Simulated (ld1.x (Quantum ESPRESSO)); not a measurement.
radium: PAW pseudisation with LDA (PZ), scalar-relativistic reference atom.

Input for ld1.x (Quantum ESPRESSO) 7.5:

```
&input
   title='Ra', zed=88., rel=1, dft='PZ', iswitch=3,
   config='[Rn] 6d0 7s2 7p0',
   nld=3, rlderiv=5.10, eminld=-2.0, emaxld=5.0, deld=0.02
 /
 &inputp
   pseudotype=3, lpaw=.true., tm=.true., lloc=-1, rcloc=3.05,
   nlcc=.true., rcore=2.10,
   which_augfun='BG', rmatch_augfun=2.55,
   file_pseudopw='Ra.UPF', file_wfcaegen='ae.wfc', file_wfcncgen='nc.wfc', file_beta='beta', file_chi='chi', file_wfcusgen='us.wfc'
 /
6
7S  1  0   2.00   0.00  3.25  4.10  0.0
7S  1  0   0.00   0.60  3.25  4.10  0.0
7P  2  1   0.00   0.00  2.80  3.70  0.0
7P  2  1   0.00   1.15  2.80  3.70  0.0
6D  3  2   0.00   0.00  3.40  4.70  0.0
6D  3  2   0.00   0.90  3.40  4.70  0.0
 &test
   configts(1)='6d0 7s2 7p0'
 /
```

Command:

```bash
ld1.x < Ra.in > Ra.out
```

Resulting log (shortened: banner, matrices, multipoles, cross overlaps and the repeated all-electron block are left out):

```
[... start of the log left out ...]
     [... 1 repeated lines left out ...]
     WARNING: using Bloechl style augmentation functions is not a good idea, as analytical overlap are not implemented in pwscf: use BESSEL or GAUSS instead.
     [... 1 repeated lines left out ...]
     WARNING: using Bloechl style augmentation functions is not a good idea, as analytical overlap are not implemented in pwscf: use BESSEL or GAUSS instead.
     [... 1 repeated lines left out ...]
     WARNING: using Bloechl style augmentation functions is not a good idea, as analytical overlap are not implemented in pwscf: use BESSEL or GAUSS instead.
     [... 1 repeated lines left out ...]
     WARNING: using Bloechl style augmentation functions is not a good idea, as analytical overlap are not implemented in pwscf: use BESSEL or GAUSS instead.
     [... 1 repeated lines left out ...]
     WARNING: using Bloechl style augmentation functions is not a good idea, as analytical overlap are not implemented in pwscf: use BESSEL or GAUSS instead.
     [... 1 repeated lines left out ...]
     WARNING: using Bloechl style augmentation functions is not a good idea, as analytical overlap are not implemented in pwscf: use BESSEL or GAUSS instead.
     [... 1 repeated lines left out ...]
     WARNING: using Bloechl style augmentation functions is not a good idea, as analytical overlap are not implemented in pwscf: use BESSEL or GAUSS instead.
     [... 1 repeated lines left out ...]
     WARNING: using Bloechl style augmentation functions is not a good idea, as analytical overlap are not implemented in pwscf: use BESSEL or GAUSS instead.
     [... 1 repeated lines left out ...]
     WARNING: using Bloechl style augmentation functions is not a good idea, as analytical overlap are not implemented in pwscf: use BESSEL or GAUSS instead.
     [... 1 repeated lines left out ...]
     WARNING: using Bloechl style augmentation functions is not a good idea, as analytical overlap are not implemented in pwscf: use BESSEL or GAUSS instead.
     [... 1 repeated lines left out ...]
     WARNING: using Bloechl style augmentation functions is not a good idea, as analytical overlap are not implemented in pwscf: use BESSEL or GAUSS instead.
     [... 1 repeated lines left out ...]
     WARNING: using Bloechl style augmentation functions is not a good idea, as analytical overlap are not implemented in pwscf: use BESSEL or GAUSS instead.
     [... 1 repeated lines left out ...]
     WARNING: using Bloechl style augmentation functions is not a good idea, as analytical overlap are not implemented in pwscf: use BESSEL or GAUSS instead.
     [... 1 repeated lines left out ...]
     WARNING: using Bloechl style augmentation functions is not a good idea, as analytical overlap are not implemented in pwscf: use BESSEL or GAUSS instead.
     Gaussians generated with zeta:     4.652057

 %%%%%%%%%%%%%%%%%%%%%%%%%%%%%%%%%%%%%%%%%%%%%%%%%%%%%%%%%%%%%%%%%%%%%%%%%%%%%%
     Error in routine new_paw_hamiltonian (1):
     negative rho
 %%%%%%%%%%%%%%%%%%%%%%%%%%%%%%%%%%%%%%%%%%%%%%%%%%%%%%%%%%%%%%%%%%%%%%%%%%%%%%

     stopping ...
```

The run stopped because the spherical valence density built from the smooth waves and the augmentation charge turned negative at some radius.

The run took about 0.44 s on one core of a shared server CPU.
